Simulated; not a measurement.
`[SH][Mg][SH]` + `COB(S)O[SiH3]` → `[SiH3][O][Mg][SH]` + `COB(S)S`  (redistribution)

Computed with an electronic-structure code on PBE0-D4/def2-TZVP structures; ΔE is electronic, products minus reactants. CCSD(T)/CBS is the MP2 limit (def2-TZVPP, def2-QZVPP) plus CCSD(T) − MP2 in def2-TZVPP, frozen cores. This one scheme is used for every species. Functionals use def2-TZVPP. For Mg outer-core shells are correlated without core-valence functions, which leaves a few kJ/mol of doubt a bond. One conformer a species, not always the lowest.

`[SH][Mg][SH]`:

```xyz
5

S     0.133   -0.567    2.242
Mg    0.322    0.158    0.084
S     0.538    0.897   -2.066
H    -1.158   -0.197    2.316
H     0.165   -0.291   -2.575
```

`COB(S)O[SiH3]`:

Z-matrix (Å, degrees):
```
C
O 1 1.415
H 1 1.092 2 108.6
H 1 1.091 2 111.8 3 -120.8
H 1 1.092 2 108.8 3 118.3
B 2 1.352 1 122.4 3 123.8
O 6 1.361 2 121.7 1 0.0
S 6 1.829 2 118.3 1 179.9
Si 7 1.649 6 136.5 2 -175.8
H 8 1.341 6 94.7 2 1.5
H 9 1.485 7 110.5 6 -29.8
H 9 1.484 7 109.3 6 91.2
H 9 1.482 7 107.1 6 -149.9
```

`[SiH3][O][Mg][SH]`:

Cartesian coordinates in Å:
```
Si 1.350 1.227 0.360
O 0.269 0.061 0.090
Mg -0.932 -1.226 -0.213
S -2.441 -2.892 -0.588
H 1.660 1.979 -0.891
H 0.847 2.210 1.364
H 2.632 0.667 0.880
H -3.385 -2.027 -1.003
```

`COB(S)S`:

Cartesian coordinates in Å:
```
C -0.602 -1.510 -0.095
O -0.688 -0.186 0.396
B 0.233 0.752 0.092
S 1.651 0.350 -0.982
S 0.053 2.428 0.761
H 0.319 -1.993 0.244
H -1.458 -2.061 0.292
H -0.632 -1.523 -1.189
H 2.206 1.571 -0.950
H -1.082 2.170 1.431
```

CCSD(T)/CBS gives +0.35 eV.

Another level gave +0.44 eV. Which?
A. HF/def2-TZVPP
B. SCS-MP2/def2-TZVPP
C. PBE-D4/def2-TZVPP
D. PBE0/def2-TZVPP

D. PBE0 0.44, SCS-MP2/def2-TZVPP 0.34, PBE-D4 0.39, HF/def2-TZVPP 0.60 eV.

Largest T1 diagnostic among the species: 0.013.

From PBE to PBE0 (25 % exact exchange), in def2-TZVPP and without D4, ΔE moves by +0.05 eV. In def2-TZVPP, CCSD(T) changes the Hartree–Fock value by −0.20 eV (the triples alone add −0.02 eV) and MP2 changes it by −0.28 eV.

CCSD(T)/CBS has its own doubt, a few kJ/mol and more with outer-core shells, so smaller differences from it don't rank the levels.

Wall-clock times of runs on species here (5 to 13 atoms): PBE-D4/def2-TZVPP single point (4 runs), 0.95 to 3.7 s each on 2 to 4 threads, plus one NVIDIA H100 GPU for one of the runs; CCSD(T)/def2-TZVPP single point (4 runs), 4.5 s to 1.8 min each on 2 to 4 threads, plus one NVIDIA H100 GPU for 2 of the runs; PBE0-D4/def2-TZVP relaxation (4 runs), 14 to 85 s each on 2 to 4 threads, plus one NVIDIA H100 GPU for 2 of the runs; CCSD(T)/def2-QZVPP single point (2 runs), 23 s to 2.1 min each on 2 to 4 threads, plus one NVIDIA H100 GPU for one of the runs. They ran on AMD EPYC 7R13 or Arm Neoverse V1 (where recorded). Some hosts and some GPUs were shared, and the program was a development build.
